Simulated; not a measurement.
gallium atom (Ga), doublet.

Here is a job for the program.
Input:
```yaml
crystal:
  periodic: [false, false, false]
  atoms:
    - {symbol: Ga, position_ang: [0.00000000, 0.00000000, 0.00000000]}
basis:
  gaussian:
    orbitals: def2-SV_P_.json
hamiltonian:
  xc: pbe
magnetization: {spin_polarized: true, initial_magnetization: 1}
```
The basis file holds def2-SV(P) in the JSON format of the Basis Set Exchange.

Q: What does this run give for the <S^2>, total energy, number of basis functions?

A: 
The <S^2> is 0.752. The total energy is -1924.2679 Eh and the number of basis functions is 32.
